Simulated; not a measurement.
The numbers below are computed, except where a source is named.
Neutral promethium, configuration [Xe] 4f5 6s1.5 5d0.5 (fractional occupations, a model configuration). Code: a radial shooting solver on a logarithmic mesh with Libxc functionals. Model: scalar-relativistic Kohn-Sham, Wu-Cohen GGA, spin-polarised, spherical densities, finite nucleus; open shells are filled with parallel spins first (spin-orbit coupling, left out, can overturn this in heavy ions); Fermi nuclear charge, rms radius 4.962 fm.

Normalised radial functions P(r) = r R(r), r in bohr:

| r | 6s up | 5d up | 6p up |
|---|---|---|---|
| 0.0009642 | 0.0109 | 0.0000 | 0.0002 |
| 0.001328 | 0.0141 | 0.0000 | 0.0003 |
| 0.001829 | 0.0182 | 0.0000 | 0.0005 |
| 0.002518 | 0.0231 | 0.0000 | 0.0009 |
| 0.003496 | 0.0289 | 0.0000 | 0.0016 |
| 0.004814 | 0.0350 | 0.0001 | 0.0028 |
| 0.00663 | 0.0407 | 0.0003 | 0.0048 |
| 0.00913 | 0.0444 | 0.0006 | 0.0080 |
| 0.01257 | 0.0436 | 0.0014 | 0.0130 |
| 0.01731 | 0.0350 | 0.0033 | 0.0205 |
| 0.02384 | 0.0155 | 0.0073 | 0.0304 |
| 0.03284 | -0.0153 | 0.0158 | 0.0413 |
| 0.04558 | -0.0511 | 0.0324 | 0.0488 |
| 0.06277 | -0.0714 | 0.0601 | 0.0443 |
| 0.08645 | -0.0522 | 0.0989 | 0.0191 |
| 0.119 | 0.0152 | 0.1370 | -0.0256 |
| 0.1639 | 0.0904 | 0.1445 | -0.0659 |
| 0.2258 | 0.0889 | 0.0821 | -0.0588 |
| 0.3109 | -0.0267 | -0.0564 | 0.0146 |
| 0.4282 | -0.1452 | -0.1978 | 0.0958 |
| 0.5944 | -0.0871 | -0.2120 | 0.0803 |
| 0.8186 | 0.1260 | -0.0374 | -0.0480 |
| 1.127 | 0.2477 | 0.2384 | -0.1695 |
| 1.552 | 0.1020 | 0.4681 | -0.1541 |
| 2.138 | -0.2197 | 0.5590 | 0.0143 |
| 2.944 | -0.4800 | 0.5176 | 0.2420 |
| 4.054 | -0.5342 | 0.4073 | 0.4163 |
| 5.583 | -0.3835 | 0.2638 | 0.4412 |
| 7.751 | -0.1670 | 0.1250 | 0.3125 |
| 10.67 | -0.0451 | 0.0439 | 0.1571 |
| 14.7 | -0.0062 | 0.0096 | 0.0494 |
| 20.24 | -0.0004 | 0.0012 | 0.0091 |

6s up: eigenvalue -3.602 eV, 5 radial nodes at r = 0.0284, 0.112, 0.293, 0.685, 1.73 bohr, <r> = 4.35 bohr, 90 % of the charge inside 6.40 bohr. 5d up: eigenvalue -1.788 eV, 2 radial nodes at r = 0.277, 0.858 bohr, <r> = 3.36 bohr, 90 % of the charge inside 5.59 bohr. 6p up (empty): eigenvalue -1.244 eV, 4 radial nodes at r = 0.100, 0.296, 0.738, 2.09 bohr, <r> = 6.06 bohr, 90 % of the charge inside 9.16 bohr.

Run time: the calculation behind this took 0.39 s of wall time on one thread (processor not recorded).
